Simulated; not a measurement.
System: C$_{4}$H$_{6}$B, net charge 0, doublet state. It need not be the lowest isomer of its formula. SMILES: B(C)(C)C#[C]
Geometry: optimised at B3LYP-D3(BJ)/def2-TZVP.

Quantity: atomisation energy (electronic, to ground-state atoms), in kcal/mol. Correlated levels leave the core frozen unless marked. UHF or UKS for open shells. Spin-orbit coupling is left out. Non-relativistic. The coupled-cluster limit lacks core correlation, which all-electron functionals hold. CBS(X,Y): correlation extrapolated as X^-3; Hartree-Fock from the larger set.

```tsv
level	program	atomisation energy (kcal/mol)
B3LYP-D3(BJ)/def2-TZVPD	unnamed code + dftd3	1069.2
B3LYP-D4/def2-TZVPD	unnamed code + dftd4	1068.0
```

Q: What does CCSD(T)/CBS(cc-pVTZ,cc-pVQZ) give?

A: 1056.8 kcal/mol, so B3LYP-D4/def2-TZVPD differs from it by 11.2 kcal/mol.
